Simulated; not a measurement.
A nudged elastic band was laid between two geometries of CH$_{5}$ClOSn (9 atoms, charge 0, multiplicity 1).

All numbers below come from RKS B3LYP-D4/def2-SVP.

```json
{"movable images": "5", "climbing image": "yes", "spring": "5.0 eV/Å²", "optimiser": "quadratic models (default)", "start path": "IDPP", "force threshold": "0.05 eV/Å", "iteration limit": "60", "end points": "relaxed"}
```

Initial state:

```xyz
9
Properties=species:S:1:pos:R:3
O 0.838 0.995 -1.152
C 0.581 0.614 0.144
Cl 2.062 -0.170 0.947
Sn -1.019 -0.888 0.107
H 1.496 1.708 -1.160
H 0.359 1.461 0.813
H -2.421 -0.190 -0.606
H -0.454 -2.205 -0.830
H -1.352 -1.371 1.720
```

Final state:

```xyz
9
Properties=species:S:1:pos:R:3
O 0.156 1.699 0.291
C 0.719 0.459 0.101
Cl 1.680 0.366 -1.488
Sn -0.901 -1.015 -0.025
H 0.854 2.362 0.412
H 1.476 0.201 0.859
H -1.881 -0.579 -1.359
H -0.207 -2.570 -0.246
H -1.808 -0.971 1.438
```

Question: What changes between the two ends?

Answer: No bond is made or broken. The dihedral Cl3–C2–Sn4–H8 goes from -61 to 59°. The two ends are copies of one structure, up to a mirror image or an exchange of like atoms.

Question: Give the energies along the band, and the barrier.

Answer: It converged. The highest image is number 3 of 0 to 6, 5.4 kJ/mol above the ends, which have the same energy within 2 meV. A vibrational analysis at the climbing image gives one clearly imaginary mode, 96i cm⁻¹: a first-order saddle point.

```json
{"image": "0", "path coordinate (Å)": "0.00", "energy (kJ/mol)": "0.0", "dihedral Cl3–C2–Sn4–H8 (°)": "-61"}
{"image": "1", "path coordinate (Å)": "0.68", "energy (kJ/mol)": "1.3", "dihedral Cl3–C2–Sn4–H8 (°)": "-41"}
{"image": "2", "path coordinate (Å)": "1.36", "energy (kJ/mol)": "4.0", "dihedral Cl3–C2–Sn4–H8 (°)": "-21"}
{"image": "3", "path coordinate (Å)": "2.04", "energy (kJ/mol)": "5.4", "dihedral Cl3–C2–Sn4–H8 (°)": "-1"}
{"image": "4", "path coordinate (Å)": "2.73", "energy (kJ/mol)": "4.0", "dihedral Cl3–C2–Sn4–H8 (°)": "19"}
{"image": "5", "path coordinate (Å)": "3.41", "energy (kJ/mol)": "1.3", "dihedral Cl3–C2–Sn4–H8 (°)": "40"}
{"image": "6", "path coordinate (Å)": "4.10", "energy (kJ/mol)": "0.0", "dihedral Cl3–C2–Sn4–H8 (°)": "59"}
```

Question: What is the geometry of the highest image?

Answer: 
```xyz
9
Properties=species:S:1:pos:R:3:forces:R:3
O 0.303 1.597 -0.615 -0.01 0.01 -0.01
C 0.663 0.524 0.167 0.00 -0.01 0.01
Cl 2.270 -0.226 -0.376 -0.01 0.00 0.00
Sn -0.936 -0.988 0.035 0.00 0.00 -0.01
H 0.948 2.313 -0.500 0.00 0.00 0.00
H 0.864 0.799 1.216 0.01 0.00 0.00
H -2.160 -0.382 -1.003 0.00 0.00 0.00
H -0.297 -2.461 -0.561 0.00 0.00 0.00
H -1.569 -1.222 1.620 0.00 0.00 0.00
```

Question: What are the harmonic wavenumbers there?

Answer: 96i, 148, 226, 324, 402, 444, 473, 572, 658, 685, 714, 717, 1116, 1144, 1255, 1380, 1891, 1917, 1930, 3049, 3740 cm⁻¹.

Run time: 66 s on 2 threads of Intel(R) Xeon(R) 6975P-C (Granite Rapids), with other jobs on the host, peak memory 0.23 GiB.
